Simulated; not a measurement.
Problem. Species: Po4+. Configuration: [Hg]. Calculated with a radial shooting solver on a logarithmic mesh with Libxc functionals: scalar-relativistic Kohn-Sham, PBEsol, spin-polarised, spherical densities, finite nucleus; Fermi nuclear charge, rms radius 5.5628 fm. Some entries of the table are withheld. Estimate them.

orbital,occ.,eigenvalue (eV),<r> (bohr)
1s,2,-93220.56,0.01554
2s,2,-16860.49,0.06541
2p,6,-14396.52,0.05968
3s,2,(1),0.1688
3p,6,-3421.280,0.1711
3d,10,-2725.188,0.1551
4s,2,-989.9500,0.3702
4p,6,-759.8925,0.3955
4d,10,-499.7964,0.4144
4f,14,-214.2060,0.4289
5s,2,-212.5336,0.8089
5p,6,-146.8609,0.9193
5d,10,-73.5123,1.156
6s,2,(2),1.879

Solution. 
(1) 3s eigenvalue (eV): -4123.134
(2) 6s eigenvalue (eV): -53.9228

Run time: the run behind this took 0.36 s of wall time on one thread of Arm Neoverse N1. The host was shared with other jobs, which can slow a run.
